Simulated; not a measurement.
The numbers below are computed, except where a source is named.
Charge is removed step by step from the 6d up level of the bohrium ion Bh3+, starting from [Rn] 5f14 6d(up 4, down 0). Code: a radial shooting solver on a logarithmic mesh with Libxc functionals. Model: scalar-relativistic Kohn-Sham, SCAN, spin-polarised, spherical densities, finite nucleus; meta-GGA in the generalised Kohn-Sham scheme; Fermi nuclear charge, rms radius 5.97 fm (estimated from 0.836 A^(1/3) + 0.57 fm).

| removed (e) | E - E(0) (eV) | eigenvalue (eV) | E minus straight line (eV) |
|---|---|---|---|
| 0 | 0.000 | -32.306 | 0.000 |
| 0.125 | 4.123 | -33.674 | -0.610 |
| 0.25 | 8.416 | -35.053 | -1.049 |
| 0.375 | 12.882 | -36.444 | -1.315 |
| 0.5 | 17.524 | -37.847 | -1.406 |
| 0.625 | 22.340 | -39.262 | -1.323 |
| 0.75 | 27.334 | -40.687 | -1.061 |
| 0.875 | 32.508 | -42.124 | -0.620 |
| 1 | 37.860 | -43.571 | 0.000 |

Removing the whole electron costs 37.860 eV by Delta-SCF, against 32.306 eV from minus the eigenvalue at the starting occupation. Slater's transition state (half an electron removed) gives 37.847 eV. Integrating minus the eigenvalue over the occupation (Janak's theorem) gives 37.878 eV. In this scalar-relativistic scheme the density is built from large components alone, so the theorem holds only approximately. The mean slope of the eigenvalue, de/dn, is 11.3 eV per electron. Ionisation energy of Bh3+ in the NIST Atomic Spectra Database: 37.3 eV (semi-empirical).

Beside tabulated values, note that scalar-relativistic runs lack spin-orbit coupling.

Cost: 9 timed runs behind this took 0.41 to 0.43 s of wall time each (median 0.41 s), on one thread (processor not recorded).
